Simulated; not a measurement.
**Redistribution: C5H9Br + C4H11N → C5H11N + C4H9Br**

Species: C5H9Br (bromocyclopentane) `BrC1CCCC1`, singlet; C4H11N (butylamine) `CCCCN`, singlet; C5H11N (cyclopentylamine) `NC1CCCC1`, singlet; C4H9Br (1-bromobutane) `CCCCBr`, singlet. The partners trade Br for NH2; both sit on C, so the bond types are kept.

Shapes, held fixed at every level: PBE0-D4/def2-TZVP. Flexible molecules stand in one conformer, not always the lowest. Programs: an electronic-structure code. Electronic energies: no zero-point or thermal term.

```tsv
level	kind	ΔE (kJ/mol)	less CCSD(T)/def2-TZVPP
PBE-D4/def2-TZVPP	GGA	-4.4	-1.6
B3LYP-D4/def2-TZVPP	global hybrid	-3.8	-1.0
wB97M-V/def2-TZVPP	range-separated hybrid	-4.0	-1.2
wB97X-V/def2-TZVPP	range-separated hybrid	-4.0	-1.2
B2PLYP/def2-TZVPP	double hybrid	-4.1	-1.3
MP2/def2-TZVPP	perturbation theory	-0.7	+2.1
CCSD/def2-TZVPP	coupled cluster or CI	-3.3	-0.5
CCSD(T)/def2-TZVPP	coupled cluster or CI	-2.8	0.0
```

The highest level, CCSD(T)/def2-TZVPP, gives ΔE = -2.8 kJ/mol; the levels span -4.4 to -0.7. That is about zero within the method's error. The column of differences is taken from that level and isn't an error. No measured value is set beside it here. Relativity is left out for Br. Outer-core shells of Br are correlated, in sets that cover them unevenly.

Run times: 26 timed runs behind this (inputs of 14 to 17 atoms) took 1.8 s to 2.9 min of wall time each (median 7 s), on 2 to 4 threads of AMD EPYC 7R13 or Intel Xeon 6975P-C, plus one NVIDIA H100 GPU for 20 of the runs. The hosts and some GPUs were shared, and the program was a development build.
